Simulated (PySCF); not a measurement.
# Correlation energy of Cr³⁺ (chromium, charge +3)

[Ar] 3d3, high-spin 4F determinant. Calculation: PySCF 2.14, in aug-cc-pwCVTZ; the non-relativistic Hamiltonian (point nucleus). Frozen: [Ne]; 11 electrons correlated.

| level | correlation energy (mhartree) |
| --- | --- |
| CCSD | -384.66 |
| (T) | -7.16 |
| CCSD(T) | -391.82 |

Diagnostics: T1 = 0.0029, D1 = 0.0056, largest double amplitude 0.036.

Cost of the coupled-cluster step: 190 s of wall time on 1 thread of Neoverse-V1 (shared host), for 11 correlated electrons.
